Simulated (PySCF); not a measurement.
Spectra and structures to be paired. Level of theory: TDDFT B3LYP/def2-SVPD, vertical, gas phase, core orbitals frozen in the response (PySCF). Geometries: GFN2-xTB; one conformer of each isolated species. Triplets are in the Tamm–Dancoff approximation.

A. `C=CCC(=O)Cl`
B. `[SiH3]P1PP([SiH3])P1`
C. `C=C(C)C(=O)Cl`

Lowest singlet levels (six at most, fewer where fewer were computed) with oscillator strengths:

1. 290 nm (f 0.000); 230 nm (f 0.000); 226 nm (f 0.198); 212 nm (f 0.061); 176 nm (f 0.000); 168 nm (f 0.001); T1 3.42 eV
2. 358 nm (f 0.004); 348 nm (f 0.006); 290 nm (f 0.011); 282 nm (f 0.000); 275 nm (f 0.011); 272 nm (f 0.009); T1 3.09 eV
3. 241 nm (f 0.001); 222 nm (f 0.004); 198 nm (f 0.001); 186 nm (f 0.007); 175 nm (f 0.160); 171 nm (f 0.039); T1 4.55 eV

**Question.** Match each spectrum to its molecule.

**Answer.** 1 = C, 2 = B, 3 = A.
- A: S1 at 5.15 eV, HOMO-1→LUMO (68%), HOMO→LUMO (29%); Löwdin shares by element: HOMO carbon 78% or more (atoms not listed hold the other 22%); LUMO carbon 49% or more, oxygen 33%, chlorine 11%; HOMO -7.90 and LUMO -1.48 eV.
- B: S1 at 3.46 eV, HOMO→LUMO (80%), HOMO→LUMO+1 (19%); Löwdin shares by element: HOMO phosphorus 82% (atoms not listed hold the other 18%); LUMO (one of a set within 0.03 eV) phosphorus 82% (atoms not listed hold the other 18%); HOMO -6.07 and LUMO -1.61 eV.
- C: S1 at 4.28 eV, HOMO-1→LUMO (95%); Löwdin shares by element: HOMO carbon 71% or more, oxygen 12% (atoms not listed hold the other 17%); LUMO carbon 63% or more, oxygen 20% (atoms not listed hold the other 17%); HOMO -8.16 and LUMO -2.50 eV.

Time and hardware: 3 timed runs behind this (TDDFT B3LYP/def2-SVPD; inputs of 11 to 14 atoms) needed 17 to 88 s of wall time each, on one thread of Arm Neoverse N1 or Arm Neoverse V2 (where recorded). Some hosts were shared, so the times are rough.
